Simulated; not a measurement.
A geometry relaxed with B3LYP-D3(BJ)/def2-TZVP, charge 0, multiplicity 3:

```xyz
3

Cl     1.7188    -0.2202     0.0000
Ge    -0.2797     0.6376     0.0000
H     -1.4391    -0.4174     0.0000
```

Q: Write the SMILES and the bond lengths and angles.

A: `[Cl][GeH]`
Bond lengths (Å): Cl1–Ge2 2.175, Ge2–H3 1.568. Angles (°): Cl1–Ge2–H3 114.5.
